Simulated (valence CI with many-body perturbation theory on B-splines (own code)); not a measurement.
The numbers below are computed, except where a source is named.
## A CI+MBPT run for Cf92+

The program does CI of the valence electrons with many-body perturbation theory for a frozen closed Dirac-Fock core.

Command, and the settings that its task file holds:

```sh
python run_cv.py task.json out
```

```
atom Cf  Z=98  mass_number=251  rms_radius_fm=5.8435
core [He]
valence 2s2 3p2
avg = 1
basis = S
breit = 1
cap = 10000
capref = 1200
cscale = 1
de = 0.0
dress = 0
eps = 2e-08
extrap = 1
h = 0.27
hh = 1
l2 = 3
lcore = 6
maxit = 60
n2 = 5
natural = 1
nlev = 21
nno = [3, 3, 3, 2, 1]
nroot = 26
nsp = [3, 3, 2, 1, 0]
pt2 = 1
qed = 1
rpa = 1
s1 = 1
s2 = 1
s3 = 1
screen = 1
tol = 2e-05
whole = 1
```

(1) What became of the run, and why?

## Answers

(1) It gave no result: the start configuration must fill the lowest shells above the core. The program said: "3p is not the lowest shell of its kind above the core".

Time and hardware: the calculation behind this lasted 0.1 s of wall time on one thread of Arm Neoverse V1. The host was shared with other jobs, which can slow a run.
